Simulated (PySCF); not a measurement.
Configurations of PaCl

Unrestricted PBE0; PySCF, spin-free X2C with a Gaussian nucleus, basis sets Pa ANO-RCC-VDZP, Cl ANO-RCC-VDZP. The search starts from ions with several 5f fillings and holds each by maximum overlap.

The lowest solution has 2Ms+1 = 3, about 2.1 5f electrons, near 2.53 Å.

The lowest solution of each spin and filling, followed along the bond (rough minima from three points):

```json
{"2Ms+1": "3", "5f population": "2.05", "⟨S²⟩ at the start": "2.03", "R at minimum (Å)": "2.53", "Te (eV)": "0.00"}
{"2Ms+1": "5", "5f population": "1.95", "⟨S²⟩ at the start": "6.01", "R at minimum (Å)": "2.55", "Te (eV)": "0.34"}
{"2Ms+1": "3", "5f population": "1.41", "⟨S²⟩ at the start": "2.06", "R at minimum (Å)": "2.46", "Te (eV)": "0.79"}
{"2Ms+1": "1", "5f population": "1.65", "⟨S²⟩ at the start": "1.35", "R at minimum (Å)": "2.49", "Te (eV)": "0.81"}
```

Solutions at the starting distance of 2.505 Å, counted from the lowest; the search is not exhaustive:

```tsv
2Ms+1	5f population	E (eV)	⟨S²⟩	⟨Lz²⟩	μ (D)
3	2.05	0.00	2.03	9.1	-2.87
3	2.05	0.05	2.09	10.2	-2.90
5	1.95	0.35	6.01	9.1	-4.03
5	1.91	0.46	6.01	7.8	-3.82
5	1.95	0.47	6.01	13.9	-3.78
3	1.41	0.80	2.06	8.0	-2.59
1	1.65	0.81	1.35	7.3	-2.96
3	1.62	0.93	2.45	11.9	-2.89
1	1.75	0.94	1.50	11.9	-2.91
1	1.50	1.00	1.41	8.0	-3.02
5	2.07	1.00	6.00	9.1	-2.84
3	1.97	1.38	3.01	11.1	-3.24
```

Partly filled real f orbitals mix terms, so no term symbols are given. A population far from a whole number shows f orbitals mixing with d and ligand orbitals, not a clean configuration. A positive dipole means Pa(−)Cl(+).

These are scalar-relativistic numbers at best; spin–orbit coupling would shift them, the dissociation energy most. The state is the lowest single determinant that the PBE0 search found; with open d or f shells the true ground state can be another one.

A run of the PySCF calculation behind this (2 atoms in its input) took 9.5 min of wall time on 2 threads of Arm Neoverse V2. The host was shared, so the time is rough.
